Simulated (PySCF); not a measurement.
# Diatomics of Bi with the halogens

CCSD(T) with double-zeta basis sets in PySCF, for the lowest determinant that a PBE0 search found; no spin–orbit coupling. De refers to high-spin ground-configuration atoms.

```csv
M,basis,"reference, frozen orbitals",state (unpaired electrons),Re (Å),ωe (cm⁻¹),De (eV)
F,def2-SVP,"UHF, 5",triplet (π ↑↑),2.055,564,3.03
Br,def2-SVP,"UHF, 13",triplet (π ↑↑),2.640,220,2.09
At,def2-SVP,"UHF, 8",triplet (π ↑↑),2.937,140,1.57
```

Question: The row for M = Cl is missing. Estimate Re, ωe and De as the mean of the rows for F and Br, and compare with the calculation.

Answer: The means are 2.348 Å, 392 cm⁻¹ and 2.56 eV. UHF-CCSD(T) in def2-SVP gives BiCl as a triplet (π ↑↑) with Re = 2.490 Å, ωe = 332 cm⁻¹, De = 2.28 eV, so the estimate is off by -14.3 pm, +18 % and +0.28 eV.

Correlated steps freeze the inner cores (5 to 13 orbitals); shallow outer-core shells are correlated. Correlated levels converge slowly with the basis: in double zeta they bind strong bonds too weakly, by up to about 1 eV, and carry superposition errors of some tenths. These are scalar-relativistic numbers at best; spin–orbit coupling would shift them, the dissociation energy most. States were picked by a PBE0 search and need not be the measured ground states.
